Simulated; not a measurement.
Species: No+. Configuration: [Rn] 5f14 7s1 (the NIST ground configuration). Method: scalar-relativistic Kohn-Sham, r2SCAN, spin-unpolarised, spherical densities, finite nucleus; meta-GGA in the generalised Kohn-Sham scheme; Fermi nuclear charge, rms radius 5.9 fm (estimated from 0.836 A^(1/3) + 0.57 fm); computed with a radial shooting solver on a logarithmic mesh with Libxc functionals.

Normalised radial functions P(r) = r R(r), r in bohr:

r	5f	7s
0.001096	0.0000	0.0304
0.001276	0.0000	0.0328
0.001497	0.0000	0.0354
0.001757	0.0000	0.0380
0.002062	0.0000	0.0404
0.002419	0.0000	0.0427
0.002839	0.0000	0.0445
0.003332	0.0000	0.0458
0.00391	0.0000	0.0462
0.004588	0.0000	0.0457
0.005384	0.0000	0.0438
0.006268	0.0000	0.0404
0.007356	0.0001	0.0350
0.008632	0.0002	0.0273
0.01013	0.0003	0.0173
0.01189	0.0005	0.0049
0.01395	0.0009	-0.0095
0.01637	0.0015	-0.0252
0.01921	0.0026	-0.0410
0.02254	0.0045	-0.0549
0.02646	0.0077	-0.0645
0.03105	0.0128	-0.0672
0.03614	0.0206	-0.0608
0.04241	0.0334	-0.0431
0.04977	0.0529	-0.0146
0.05841	0.0817	0.0217
0.06854	0.1228	0.0586
0.08044	0.1783	0.0862
0.09439	0.2492	0.0933
0.1108	0.3330	0.0719
0.13	0.4222	0.0220
0.1525	0.5033	-0.0444
0.1776	0.5548	-0.1016
0.2084	0.5596	-0.1291
0.2446	0.4917	-0.1031
0.287	0.3376	-0.0245
0.3368	0.1009	0.0793
0.3952	-0.1945	0.1619
0.4638	-0.5063	0.1784
0.5443	-0.7818	0.1100
0.6387	-0.9737	-0.0233
0.7496	-1.0570	-0.1692
0.8796	-1.0361	-0.2674
1.024	-0.9428	-0.2784
1.202	-0.7995	-0.1941
1.41	-0.6400	-0.0325
1.655	-0.4868	0.1664
1.942	-0.3530	0.3582
2.279	-0.2443	0.5077
2.674	-0.1611	0.5947
3.138	-0.1007	0.6114
3.683	-0.0590	0.5610
4.322	-0.0321	0.4589
5.032	-0.0168	0.3378
5.905	-0.0077	0.2139
6.929	-0.0031	0.1160
8.131	-0.0011	0.0530
9.542	-0.0003	0.0200
11.2	-0.0001	0.0061

5f: eigenvalue -13.008 eV, 1 radial node at r = 0.357 bohr, <r> = 1.05 bohr, 90 % of the charge inside 1.69 bohr. 7s: eigenvalue -9.570 eV, 6 radial nodes at r = 0.0126, 0.0532, 0.137, 0.298, 0.623, 1.45 bohr, <r> = 3.47 bohr, 90 % of the charge inside 5.06 bohr.

Run time: the run behind this needed 0.23 s (wall time) on one thread (processor not recorded).
